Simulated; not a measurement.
Reactions of ClH5OSi2, SMILES `O[SiH]([SiH3])Cl`.

Isolated molecules relaxed with PBE0-D4/def2-TZVP; ΔE leaves out vibrations. CCSD(T)/CBS is the MP2 limit (def2-TZVPP, def2-QZVPP) plus CCSD(T) − MP2 in def2-TZVPP, frozen cores. This one scheme is used for every species. Functionals use def2-TZVPP. B3LYP here is the variant with VWN-RPA as its local correlation; programs differ in this. Open shells (•) are unrestricted, without spin–orbit coupling. def2 core potentials past Kr. For Br, Sb outer-core shells are correlated without core-valence functions, which leaves a few kJ/mol of doubt a bond. Scalar relativity is left out up to krypton. Each species was taken in one conformer, which may not be the lowest.

```csv
reaction,B3LYP-D4 (kJ/mol),CCSD(T)/CBS(def2) (kJ/mol)
`O[SiH]([SiH3])Cl` + `O[SiH](O)C[SiH2]F` → `F[SiH2][SiH3]` + `O[SiH](O)C[SiH](O)Cl`,-17,-16
`O[SiH]([SiH3])Cl` + `C[SiH](F)F` → `F[SiH]([SiH3])Cl` + `C[SiH](O)F`,7,8
`O[SiH]([SiH3])Cl` + H₂ → `[SiH3][SiH2]Cl` + H₂O,81,77
`O[SiH]([SiH3])Cl` + `N[SiH2][SiH2]N` → `N[SiH](O)Cl` + `N[SiH2][SiH2][SiH3]`,-45,-49
`O[SiH]([SiH3])Cl` + `[SiH3]`• → `O[Si]([SiH3])Cl`• + SiH₄,-18,-10
`O[SiH]([SiH3])Cl` + `[OH][SbH][SiH3]` → `O[SiH](O)[SiH3]` + `[SiH3][SbH][Cl]`,-71,-69
`O[SiH]([SiH3])Cl` + CH₃OH → `CO[SiH]([SiH3])Cl` + H₂O,-7,-8
`O[SiH]([SiH3])Cl` + `CC(F)[SiH2]F` → `O[SiH](Cl)[SiH2]F` + `CC[SiH2]F`,-206,-216
`O[SiH]([SiH3])Cl` → `O[SiH]` + `[SiH3]Cl`,193,196
`O[SiH]([SiH3])Cl` + `[SiH3]CCBr` → `O[Si]([SiH3])(Cl)Br` + `CC[SiH3]`,-152,-153
```

Largest T1 diagnostic: 0.016, for `O[SiH]`.

Wall-clock times of runs on species here (2 to 14 atoms): PBE0-D4/def2-TZVPP single point (29 runs), 0.05 to 16 s each on 2 to 4 threads, plus one NVIDIA H100 GPU for 2 of the runs; PBE0-D4/def2-TZVP vibrational analysis (25 runs), 0.15 s to 4.7 min each on 2 to 4 threads, plus one NVIDIA H100 GPU for 2 of the runs. They ran on various AMD EPYC, Arm Neoverse and Intel Xeon processors (where recorded). Some hosts and some GPUs were shared with other jobs. The program was a development build.
